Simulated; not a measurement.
Question: Rf+, 103 electrons, occupied as [Rn] 5f14 6d1.25 7s1.75 (fractional occupations, a model configuration). Method: Dirac Kohn-Sham, AM05, spin-unpolarised, spherical densities, finite nucleus; open shells fill j = l - 1/2 first; Fermi nuclear charge, rms radius 5.95 fm (estimated from 0.836 A^(1/3) + 0.57 fm); computed with a radial shooting solver on a logarithmic mesh with Libxc functionals. Some entries of the table are withheld. Estimate them.

| orbital | occ. | eigenvalue (hartree) | <1/r> (bohr^-1) | r(max) (bohr) |
|---|---|---|---|---|
| 1s1/2 | 2 | -5770.545 | 155.7 | 0.006362 |
| 2s1/2 | 2 | -1132.402 | 40.65 | 0.03980 |
| 2p1/2 | 2 | -1099.172 | 40.85 | 0.02713 |
| 2p3/2 | 4 | -835.1986 | 26.31 | 0.03778 |
| 3s1/2 | 2 | -296.8090 | 14.52 | 0.1134 |
| 3p1/2 | 2 | (1) | 14.48 | 0.1039 |
| 3p3/2 | 4 | (2) | 10.61 | 0.1247 |
| 3d3/2 | 4 | -193.4400 | 10.51 | 0.09486 |
| 3d5/2 | 6 | -181.7773 | 9.847 | 0.1002 |
| 4s1/2 | 2 | (3) | 6.221 | 0.2511 |
| 4p1/2 | 2 | -73.53196 | 6.126 | 0.2458 |
| 4p3/2 | 4 | -56.19779 | 4.799 | 0.2847 |
| 4d3/2 | 4 | -44.40574 | 4.631 | 0.2709 |
| 4d5/2 | 6 | -41.40528 | 4.395 | 0.2814 |
| 4f5/2 | 6 | -25.85620 | (4) | 0.2328 |
| 4f7/2 | 8 | -25.00334 | (5) | 0.2372 |
| 5s1/2 | 2 | -19.40203 | 2.849 | 0.5063 |
| 5p1/2 | 2 | -16.20964 | (6) | 0.5142 |
| 5p3/2 | 4 | -11.54163 | (7) | 0.5905 |
| 5d3/2 | 4 | -6.87736 | 2.008 | 0.6196 |
| 5d5/2 | 6 | -6.19589 | 1.910 | 0.6429 |
| 6s1/2 | 2 | -3.10235 | 1.191 | 1.049 |
| 6p1/2 | 2 | -2.10673 | 1.069 | 1.125 |
| 6p3/2 | 4 | -1.35083 | 0.8442 | 1.343 |
| 5f5/2 | 6 | (8) | 1.428 | 0.7357 |
| 5f7/2 | 8 | (9) | 1.383 | 0.7516 |
| 7s1/2 | 1.75 | -0.44757 | 0.4131 | 2.664 |
| 6d3/2 | 1.25 | -0.35683 | 0.5424 | 1.821 |
| 6d5/2 | 0 | -0.31659 | 0.5015 | 1.951 |
| 7p1/2 | 0 | -0.27661 | 0.3324 | 3.221 |
| 7p3/2 | 0 | -0.21125 | 0.2745 | 3.904 |

Answer: 
(1) 3p1/2 eigenvalue (hartree): -281.0149
(2) 3p3/2 eigenvalue (hartree): -218.2866
(3) 4s1/2 eigenvalue (hartree): -81.02655
(4) 4f5/2 <1/r> (bohr^-1): 4.168
(5) 4f7/2 <1/r> (bohr^-1): 4.079
(6) 5p1/2 <1/r> (bohr^-1): 2.741
(7) 5p3/2 <1/r> (bohr^-1): 2.224
(8) 5f5/2 eigenvalue (hartree): -0.97495
(9) 5f7/2 eigenvalue (hartree): -0.86504

Run time: the run behind this took 0.25 s (wall time) on one thread (processor not recorded).
